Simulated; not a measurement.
Results of a calculation; reference values are marked as such.
Dy4+, 62 electrons, occupied as [Xe] 4f8. Level of theory: scalar-relativistic Kohn-Sham, PBE, spin-polarised, spherical densities, finite nucleus; open shells are filled with parallel spins first (spin-orbit coupling, left out, can overturn this in heavy ions); Fermi nuclear charge, rms radius 5.2218 fm (a radial shooting solver on a logarithmic mesh with Libxc functionals).

Radial electron density D(r) = 4 pi r^2 rho(r):

r (bohr)   D(r) (e/bohr)   spin D(r)
0.0008791          3.800  0.00000697
0.001172           6.058   0.0000111
0.001564           9.529   0.0000173
0.002069           14.56   0.0000262
0.00276            22.00   0.0000390
0.003681           32.25   0.0000558
0.004909           45.39   0.0000756
0.006548           60.55   0.0000946
0.008664           74.97    0.000104
0.01156            85.66   0.0000924
0.01541            88.38   0.0000441
0.02056            83.30  -0.0000550
0.02742            78.28   -0.000247
0.03628            84.89   -0.000700
0.04838            104.8    -0.00186
0.06453            118.0    -0.00299
0.08607            105.6     0.00714
0.1148             89.15      0.0849
0.1519             98.61       0.396
0.2026             101.3        1.33
0.2702             65.39        3.32
0.3604             45.65        6.11
0.4806             54.47        8.08
0.6411             42.07        7.55
0.8482             21.68        5.22
1.131              13.07        2.60
1.509              7.657       0.803
2.012              2.477       0.111
2.684             0.3561     0.00132
3.552            0.02014   -0.000605
4.737          0.0002763  -0.0000165

D(r) has 4 maxima, at r = 0.0146, 0.0650, 0.181, 0.492 bohr, and minima at 0.0279, 0.119, 0.352 bohr, inside which lie 1.93, 11.11, 29.36 electrons.

The run behind this took 0.29 s of wall time on one thread (processor not recorded).
